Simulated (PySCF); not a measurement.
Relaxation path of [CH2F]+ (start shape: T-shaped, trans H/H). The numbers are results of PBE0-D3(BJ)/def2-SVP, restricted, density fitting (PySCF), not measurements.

```xyz
4

C     -0.3228     0.0000     0.0000
H     -0.3228     0.0000     1.0387
H     -0.3228     0.0000    -1.0387
F      0.9683     0.0000     0.0000
```
Charge +1, spin multiplicity 1.

Energy above the end point at the optimiser's evaluations (trial steps that it rejected included):

```
evaluation | kcal/mol
        1 | ############################## 48.38
        2 | ################# 26.67
        3 | ### 5.54
        4 | # 1.63
        5 |  0.09
        6 |  0.01
        7 |  0.00
        8 |  0.00
```

Distances along the way (Å):

| evaluation | C1–H2 | C1–H3 | C1–F4 |
|---|---|---|---|
| 1 | 1.04 | 1.04 | 1.29 |
| 2 | 1.08 | 1.08 | 1.30 |
| 3 | 1.14 | 1.14 | 1.28 |
| 5 | 1.11 | 1.11 | 1.23 |
| 6 | 1.11 | 1.11 | 1.22 |
| 8 | 1.11 | 1.11 | 1.22 |

Outcome: the intended bonds are there, in a shape that is trigonal planar; minimum (C2v).
